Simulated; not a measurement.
Species: Tm IV. Configuration: [Kr] 4d10 4f13 5s2 5p5 (not the ground configuration).

All-electron calculation, scalar-relativistic Kohn-Sham, PBEsol, spin-polarised, spherical densities, finite nucleus; open shells are filled with parallel spins first (spin-orbit coupling, left out, can overturn this in heavy ions); Fermi nuclear charge, rms radius 5.2256 fm. Program: a radial shooting solver on a logarithmic mesh with Libxc functionals.

Energy parts (eV):
part                      energy
total                 -368967.33
kinetic                400924.01
electron-nucleus      -905020.89
Hartree                142750.76
exchange-correlation    -7621.21

Orbitals (lengths in bohr, moments of r in powers of bohr; r(max) is where P^2 peaks; r(90%) holds 90 % of the orbital's charge):
orbital  occ.  eigenvalue (eV)  r(90%)      <r>   r(max)
1s up       1        -59281.93  0.0363  0.02002  0.01262
1s down     1        -59281.85  0.0363  0.02002  0.01262
2s up       1        -10026.80   0.132  0.08491  0.07192
2s down     1        -10026.75   0.132  0.08490  0.07192
2p up       3        -8859.055   0.123  0.07542  0.05855
2p down     3        -8858.979   0.123  0.07542  0.05855
3s up       1        -2275.590   0.324   0.2211   0.2033
3s down     1        -2275.110   0.324   0.2210   0.2033
3p up       3        -1921.860   0.330   0.2204   0.2002
3p down     3        -1921.372   0.330   0.2203   0.2002
3d up       5        -1484.496   0.311   0.1999   0.1632
3d down     5        -1484.109   0.311   0.1999   0.1632
4s up       1        -471.5935   0.716   0.4982   0.4645
4s down     1        -470.6183   0.716   0.4982   0.4645
4p up       3        -355.3782   0.770   0.5289   0.4858
4p down     3        -354.4105   0.770   0.5289   0.4858
4d up       5        -200.9724   0.861   0.5724   0.5014
4d down     5        -199.9876   0.861   0.5723   0.5014
5s up       1         -83.0634    1.75    1.216    1.089
5s down     1         -81.7754    1.76    1.217    1.088
5p up       3         -55.8552    2.08    1.422    1.242
5p down     2         -54.6430    2.09    1.428    1.243
4f up       7         -32.5982    1.35   0.7776   0.4964
4f down     6         -31.5098    1.35   0.7779   0.4963

The highest occupied level is 4f down at -31.510 eV. The electron density at the nucleus is 1.001e+06 e/bohr^3 (large components only). Summed over all electrons, <r^2> = 32.49 bohr^2, which gives a Langevin (diamagnetic) susceptibility term of -25.7 x 10^-6 cm^3/mol. Spin moment in Bohr magnetons: 2. The density falls to 0.001 e/bohr^3 at r = 3.13 bohr.

Time and hardware: the calculation behind this took 0.21 s on one thread (processor not recorded).
